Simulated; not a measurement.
Results of a calculation; reference values are marked as such.
Species: the radium ion Ra2+. Configuration: [Rn]. Level of theory: Dirac Kohn-Sham, PW91, spin-unpolarised, spherical densities, finite nucleus; Fermi nuclear charge, rms radius 5.7211 fm (a radial shooting solver on a logarithmic mesh with Libxc functionals).

Spin-orbit splittings of the eigenvalues, e(l+1/2) - e(l-1/2), with zeta = 2 splitting/(2l+1) and mean radii in bohr:

shell,occ.,splitting (eV),zeta (eV),<r> j=l-1/2,<r> j=l+1/2
2p,6,3076,2050,0.04921,0.05889
3p,6,700.1,466.7,0.1480,0.1655
3d,10,145.2,58.08,0.1431,0.1484
4p,6,178.2,118.8,0.3429,0.3786
4d,10,33.11,13.25,0.3779,0.3888
4f,14,8.233,2.352,0.3850,0.3906
5p,6,39.13,26.08,0.7680,0.8492
5d,10,5.556,2.223,0.9788,1.010
6p,6,5.786,3.857,1.896,2.132

The run behind this took 0.16 s of wall time on one thread (processor not recorded).
